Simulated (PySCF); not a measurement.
BrCl₂FGe. Atoms are numbered in the order given.

```xyz
5

F     -0.6560    -1.9366     0.0000
Ge    -0.4065    -0.2271     0.0000
Cl    -1.3394     0.5535     1.7566
Cl    -1.3394     0.5535    -1.7566
Br     1.8415     0.1679     0.0000
```

Geometry optimised at B3LYP-D3(BJ)/def2-SVP.

Level of theory: PBE/def2-TZVP (PySCF).

Symmetry labels are those of the subgroup Cs that the program uses (full group Cs).

**Question.** List the valence orbital energies around the gap with their symmetry. (Estimate from the structure and the level; the computed values follow.)

**Answer.** 
| orbital | symmetry | energy (eV) |
|---|---|---|
| HOMO−7 | A" | -9.89 |
| HOMO−6 | A' | -9.77 |
| HOMO−5 | A' | -8.91 |
| HOMO−4 | A' | -8.74 |
| HOMO−3 | A" | -8.68 |
| HOMO−2 | A" | -8.44 |
| HOMO−1 | A' | -8.07 |
| HOMO | A" | -7.98 |
| LUMO | A' | -3.51 |
| LUMO+1 | A' | -0.83 |
| LUMO+2 | A' | -0.50 |
| LUMO+3 | A" | -0.49 |
